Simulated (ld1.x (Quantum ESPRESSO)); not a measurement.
Scattering properties, TM semilocal potential for berkelium

```json
{
 "Element": "Bk (Z = 97)",
 "Generator": "ld1.x (Quantum ESPRESSO) 7.5",
 "Type": "norm-conserving Troullier–Martins (semilocal form)",
 "Functional": "PBE",
 "Relativity": "scalar-relativistic",
 "Frozen core": "[Rn]",
 "Valence charge": "11",
 "Reference configuration": "5f9 6d0 7s2 7p0",
 "Partial waves": "7p (bound, empty): rc 4.20 bohr; 6d (bound, empty): rc 2.50 bohr; 5f (bound): rc 1.10 bohr; 7s (bound): rc 4.72 bohr",
 "Local potential": "the s channel",
 "Core correction": "a·sin(br)/r model core inside 0.65 bohr"
}
```

The phase is arctan(r·u′/u) with u = r·R(r), unwrapped; energies in Ry, scanned from -2 to 5 Ry. A pole is an energy at which the radial function vanishes at the test radius. The pseudo phase is shifted by a multiple of π to meet the all-electron one at the reference energy, and phase errors are pseudo minus all-electron; the curves can meet again beyond the range given. Levels narrower than the energy grid can be missing from the lists of poles. n/a: not evaluated, since a narrow level or a reset projector energy made the automatic matching unsafe.

Q: For each channel, where are the poles, and over which energies does the pseudopotential scatter like the atom?

A:

| channel | radius (bohr) | reference energy (Ry) | poles, all-electron | poles, pseudo | unbroken range about the reference energy with phases within 0.05 rad | phase error 1 Ry above the reference energy (rad) |
| --- | --- | --- | --- | --- | --- | --- |
| s | 5.11 | -0.29 | -0.07, 1.96 | -0.07, 1.23, 3.13 | below 0.2 | -1.695 |
| p | 5.11 | -0.07 | 0.53, 2.83 | 0.50, 2.18, 4.48 | n/a | n/a |
| d | 5.11 | -0.07 | 0.06, 1.56, 4.18 | 0.06, 1.55, 4.07 | below 2.5 | -0.005 |
| f | 5.11 | -0.26 | 1.24, 3.24 | 1.24, 3.24 | the whole range | +0.000 |

Phases in the s channel:

```
E (Ry)  all-electron   pseudo
 -2.00         1.420    1.420
 -1.52         1.392    1.391
 -1.04         1.334    1.333
 -0.56         1.077    1.070
 -0.08        -1.557   -1.565
  0.40        -1.852   -1.999
  0.88        -3.673   -4.513
  1.36        -4.567   -4.754
  1.84        -4.693   -5.019
  2.32        -4.767   -7.562
  2.80        -4.865   -7.798
  3.28        -5.365   -7.875
  3.76        -7.581   -7.960
  4.24        -7.762   -8.390
  4.72        -7.822  -10.793
```

Timing: the run behind this took 1.9 s of wall time on one thread (processor not recorded).
